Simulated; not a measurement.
The numbers below are computed, except where a source is named.
Species: Bh0.25+. Configuration: [Rn] 5f14 6d(up 2.5, down 2.5) 7s(up 1, down 0.75) (fractional occupations, a model configuration).

Level of theory: scalar-relativistic Kohn-Sham, SCAN, spin-polarised, spherical densities, finite nucleus; meta-GGA in the generalised Kohn-Sham scheme; Fermi nuclear charge, rms radius 5.97 fm (estimated from 0.836 A^(1/3) + 0.57 fm) (a radial shooting solver on a logarithmic mesh with Libxc functionals).

Energy parts (eV):
| part | energy |
|---|---|
| total | -1128889.20 |
| kinetic | 1439924.58 |
| electron-nucleus | -2959882.67 |
| Hartree | 408112.35 |
| exchange-correlation | -17043.47 |

Orbitals (lengths in bohr, moments of r in powers of bohr; <r^-3> diverges for s and p1/2; r(max) is where P^2 peaks):
| orbital | occ. | eigenvalue (eV) | r(max) | <r^-3> | <r> |
|---|---|---|---|---|---|
| 1s up | 1 | -170031.7 | 0.005937 | - | 0.01069 |
| 1s down | 1 | -170031.7 | 0.005937 | - | 0.01069 |
| 2s up | 1 | -33895.42 | 0.03745 | - | 0.04481 |
| 2s down | 1 | -33895.41 | 0.03745 | - | 0.04481 |
| 2p up | 3 | -26264.42 | 0.03388 | 93320 | 0.04411 |
| 2p down | 3 | -26264.42 | 0.03388 | 93320 | 0.04411 |
| 3s up | 1 | -8980.513 | 0.1076 | - | 0.1164 |
| 3s down | 1 | -8980.512 | 0.1076 | - | 0.1164 |
| 3p up | 3 | -6924.231 | 0.1146 | 24100 | 0.1246 |
| 3p down | 3 | -6924.230 | 0.1146 | 24100 | 0.1246 |
| 3d up | 5 | -5546.691 | 0.09472 | 2255 | 0.1146 |
| 3d down | 5 | -5546.689 | 0.09472 | 2255 | 0.1146 |
| 4s up | 1 | -2502.817 | 0.2386 | - | 0.2489 |
| 4s down | 1 | -2502.816 | 0.2386 | - | 0.2489 |
| 4p up | 3 | -1834.810 | 0.2629 | 6848 | 0.2754 |
| 4p down | 3 | -1834.808 | 0.2629 | 6848 | 0.2754 |
| 4d up | 5 | -1307.532 | 0.2655 | 601.2 | 0.2846 |
| 4d down | 5 | -1307.529 | 0.2655 | 601.3 | 0.2846 |
| 4f up | 7 | -800.6051 | 0.2253 | 140.2 | 0.2721 |
| 4f down | 7 | -800.6015 | 0.2253 | 140.2 | 0.2721 |
| 5s up | 1 | -615.5038 | 0.4793 | - | 0.4975 |
| 5s down | 1 | -615.5133 | 0.4793 | - | 0.4975 |
| 5p up | 3 | -397.6248 | 0.5436 | 1862 | 0.5691 |
| 5p down | 3 | -397.6343 | 0.5436 | 1862 | 0.5691 |
| 5d up | 5 | -209.9057 | 0.5996 | 142.4 | 0.6474 |
| 5d down | 5 | -209.9078 | 0.5996 | 142.4 | 0.6474 |
| 5f up | 7 | -38.0446 | 0.6842 | 21.63 | 0.8296 |
| 5f down | 7 | -38.0354 | 0.6842 | 21.64 | 0.8294 |
| 6s up | 1 | -98.2829 | 0.9789 | - | 1.059 |
| 6s down | 1 | -98.2669 | 0.9789 | - | 1.059 |
| 6p up | 3 | -45.5145 | 1.192 | 305.9 | 1.344 |
| 6p down | 3 | -45.4816 | 1.191 | 306.1 | 1.344 |
| 6d up | 2.5 | -6.4843 | 1.659 | 10.44 | 2.159 |
| 6d down | 2.5 | -6.3892 | 1.658 | 10.52 | 2.152 |
| 7s up | 1 | -9.4836 | 2.403 | - | 2.802 |
| 7s down | 0.75 | -9.4051 | 2.392 | - | 2.784 |

The highest occupied level is 6d down at -6.389 eV. The electron density at the nucleus is 2.566e+07 e/bohr^3 (large components only).

Time and hardware: the calculation behind this took 0.35 s (wall time) on one thread (processor not recorded).
